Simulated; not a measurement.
A set of 12 reactions (ligand exchange), with CCSD(T)/CBS values in kJ/mol:

```json
{"reaction": "`C=C=C(C)BCl` + H₂Se → `ClB[SeH]` + `C=C=CC`", "ΔE": "-35.2"}
{"reaction": "`BCB(C)Cl` + `[OH][AlH][OH]` → `B[O][AlH][OH]` + `CB(C)Cl`", "ΔE": "-125.7"}
{"reaction": "`C[CH2][Al]([Cl])[Cl]` + `CCNC` → `CC[N](C)[Al]([Cl])[Cl]` + `CC`", "ΔE": "-96.9"}
{"reaction": "`NC([SiH3])S[SiH3]` + `CSS` → `CSS[SiH3]` + `NC([SiH3])S`", "ΔE": "-0.4"}
{"reaction": "`[SiH3][SiH2][SiH2][GeH3]` + `BNC=C` → `B[N]([GeH3])C=C` + `[SiH3][SiH2][SiH3]`", "ΔE": "24.4"}
{"reaction": "`F[SiH](Cl)C#C[SiH2]Cl` + HCl → `Cl[SiH2]Cl` + `C#C[SiH](F)Cl`", "ΔE": "-61.9"}
{"reaction": "`C=[C]([AlH2])SC` + `C=C(F)[SiH2]O` → `C=C(F)[SiH2][O][AlH2]` + `C=CSC`", "ΔE": "-172.4"}
{"reaction": "`CC[Te]B(O)O` + `C[SiH2]O` → `C[SiH2]OB(O)O` + `CC[TeH]`", "ΔE": "-88.7"}
{"reaction": "`PSC=[Se]` + `C[SeH]` → `C[Se]P` + `SC=[Se]`", "ΔE": "-15.3"}
{"reaction": "`[SiH3]/N=C/Cl` + `C=N[SiH2]N` → `C=N[SiH2]N[SiH3]` + `N=CCl`", "ΔE": "-9.9"}
{"reaction": "`N[SiH2]OBF` + `B[TeH]` → `B[Te][SiH2]N` + `OBF`", "ΔE": "46.6"}
{"reaction": "`C[Si](O)([SiH3])S` + `[OH][Cd][Cl]` → `[SiH3][O][Cd][Cl]` + `C[SiH](O)S`", "ΔE": "-109.3"}
```

Calculated with an electronic-structure code (gas phase, PBE0-D4/def2-TZVP geometries, no zero-point term in ΔE). CCSD(T)/CBS adds triple-zeta CCSD(T) − MP2 to the extrapolated MP2 energy (def2 sets, frozen cores). This one scheme is used for every species. DFT in def2-TZVPP. Elements past krypton have def2 core potentials. For Cd, Ge, Se, Te outer-core shells are correlated without core-valence functions, which leaves a few kJ/mol of doubt a bond. Scalar relativity is left out up to krypton. Each species was taken in one conformer, which may not be the lowest. Close contacts that the SMILES don't draw, and that count in the energies: Al···F 2.08 Å in `C=C(F)[SiH2][O][AlH2]`.

(1) Give the mean, mean absolute and largest difference (level minus CCSD(T)/CBS, kJ/mol) for: PBE-D4, r2SCAN-D4, PBE0-D4, r2SCAN, PBE0, HF/def2-TZVPP, MP2/def2-TZVPP, SCS-MP2/def2-TZVPP, HF/def2-QZVPP, MP2/def2-QZVPP, SCS-MP2/def2-QZVPP, HF/CBS(def2), MP2/CBS(def2), CCSD/CBS(def2). (An estimate is asked.)

The largest T1 diagnostic in the set is 0.017, for `SC=[Se]` (customary mark 0.02).

CCSD(T)/CBS is a level of theory with its own doubt, and the functionals carry their triple-zeta basis error, so these figures describe this set and don't rank the functionals.

Results:

(1) The program gave:
```json
{"level": "PBE-D4", "mean": "7.3", "mean absolute": "10.3", "largest": "30.2"}
{"level": "r2SCAN-D4", "mean": "2.2", "mean absolute": "3.4", "largest": "11.3"}
{"level": "PBE0-D4", "mean": "4.4", "mean absolute": "6.5", "largest": "17.5"}
{"level": "r2SCAN", "mean": "2.0", "mean absolute": "3.5", "largest": "11.4"}
{"level": "PBE0", "mean": "4.2", "mean absolute": "6.3", "largest": "17.2"}
{"level": "HF/def2-TZVPP", "mean": "-6.6", "mean absolute": "13.3", "largest": "-38.7"}
{"level": "MP2/def2-TZVPP", "mean": "-0.9", "mean absolute": "3.7", "largest": "-10.2"}
{"level": "SCS-MP2/def2-TZVPP", "mean": "-2.4", "mean absolute": "4.6", "largest": "-16.4"}
{"level": "HF/def2-QZVPP", "mean": "-6.9", "mean absolute": "13.9", "largest": "-39.9"}
{"level": "MP2/def2-QZVPP", "mean": "-0.8", "mean absolute": "3.4", "largest": "-7.9"}
{"level": "SCS-MP2/def2-QZVPP", "mean": "-2.2", "mean absolute": "3.7", "largest": "-14.2"}
{"level": "HF/CBS(def2)", "mean": "-7.0", "mean absolute": "14.0", "largest": "-40.1"}
{"level": "MP2/CBS(def2)", "mean": "-0.5", "mean absolute": "3.6", "largest": "9.3"}
{"level": "CCSD/CBS(def2)", "mean": "-1.1", "mean absolute": "2.2", "largest": "-6.0"}
```

Wall times of runs on species here (2 to 15 atoms): PBE-D4/def2-TZVPP single point (48 runs), 0.25 to 15 s each on 2 to 8 threads, plus one NVIDIA H100 GPU for 6 of the runs; PBE0-D4/def2-TZVPP single point (48 runs), 0.2 to 9 s each on 2 to 8 threads, plus one NVIDIA H100 GPU for 6 of the runs; MP2/def2-QZVPP single point (39 runs), 4.9 to 45 s each on 2 to 8 threads, plus one NVIDIA H100 GPU for 5 of the runs; PBE0-D4/def2-TZVP relaxation (48 runs), 0.65 s to 2.7 min each on 2 to 8 threads, plus one NVIDIA H100 GPU for 6 of the runs; CCSD(T)/def2-QZVPP single point (8 runs), 0.95 s to 7.5 min each on 2 to 4 threads, plus one NVIDIA H100 GPU for 2 of the runs; PBE0-D4/def2-TZVP vibrational analysis (37 runs), 1.5 s to 4 min each on 2 to 8 threads, plus one NVIDIA H100 GPU for one of the runs. They ran on various AMD EPYC, Arm Neoverse and Intel Xeon processors (where recorded). Some hosts and some GPUs were shared, so the times are rough. The program was a development build.
